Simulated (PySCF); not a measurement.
All values below come from B3LYP-D3(BJ)/def2-TZVP (PySCF 2.14.0). All species are isolated molecules in the gas phase. B3LYP has the VWN-RPA correlation part, as in Gaussian. 

Reference species (SMILES): `C=C1CO1` (neutral, multiplicity 1).

- HOMO = -6.81 eV
- dipole moment = 1.74 D
- HOMO–LUMO gap = 7.25 eV

Changed species: `O(C#C)C`.

Give the shifts of the HOMO, dipole moment and HOMO–LUMO gap.

the HOMO stays essentially unchanged; the dipole moment increases by 0.28 D, to 2.02 D; the HOMO–LUMO gap rises by 0.39 eV, to 7.64 eV.
